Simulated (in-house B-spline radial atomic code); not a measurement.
Orbital energies and mean radii along the 45-electron series, configuration 1s2 2s2 2p6 3s2 3p6 3d10 4s2 4p6 4d3/2(4) 4d5/2(5). The effective charge is n√(-2ε), a non-relativistic measure. Computed with an all-electron radial atomic-structure program (B-spline basis): Dirac-Hartree-Fock, jj configuration that fills j = l - 1/2 first, finite nuclei.

| ion | Z | energy of 4p3/2 (Eh) | mean radius of 4p3/2 (bohr) | energy of 3d3/2 (Eh) | mean radius of 3d3/2 (bohr) | effective charge of 4p3/2 |
| --- | --- | --- | --- | --- | --- | --- |
| W29+ | 74 | -50.463 | 0.4456 | -108.57 | 0.17829 | 40.185 |
| Re30+ | 75 | -53.142 | 0.43656 | -113.68 | 0.17509 | 41.238 |
| Os31+ | 76 | -55.888 | 0.42786 | -118.91 | 0.17199 | 42.29 |
| Ir32+ | 77 | -58.701 | 0.4195 | -124.25 | 0.169 | 43.341 |
| Pt33+ | 78 | -61.582 | 0.41145 | -129.72 | 0.1661 | 44.392 |
| Au34+ | 79 | -64.529 | 0.40369 | -135.3 | 0.16329 | 45.442 |
| Hg35+ | 80 | -67.544 | 0.39622 | -141 | 0.16057 | 46.491 |
| Tl36+ | 81 | -70.627 | 0.389 | -146.83 | 0.15793 | 47.54 |
| Pb37+ | 82 | -73.777 | 0.38204 | -152.77 | 0.15537 | 48.589 |
| Bi38+ | 83 | -76.995 | 0.37531 | -158.83 | 0.15288 | 49.637 |
| Po39+ | 84 | -80.281 | 0.36881 | -165.02 | 0.15047 | 50.685 |
| At40+ | 85 | -83.636 | 0.36251 | -171.32 | 0.14812 | 51.733 |
| Rn41+ | 86 | -87.058 | 0.35642 | -177.75 | 0.14584 | 52.781 |
| Fr42+ | 87 | -90.55 | 0.35053 | -184.3 | 0.14362 | 53.829 |
| Ra43+ | 88 | -94.11 | 0.34481 | -190.97 | 0.14146 | 54.877 |
| Ac44+ | 89 | -97.738 | 0.33927 | -197.77 | 0.13936 | 55.925 |
| Th45+ | 90 | -101.44 | 0.3339 | -204.68 | 0.13732 | 56.973 |
| Pa46+ | 91 | -105.2 | 0.32868 | -211.72 | 0.13533 | 58.022 |

**Question.** How does the screening of 4p3/2 change?

**Answer.** Z less the effective charge goes from 33.82 at Z = 74 to 32.98 at Z = 91; as the effective charge is taken from the energy by the non-relativistic formula, relativistic binding enters this too.

Timing: 18 timed runs behind this needed 0.36 to 0.63 s of wall time each (median 0.57 s), on one thread (processor not recorded).
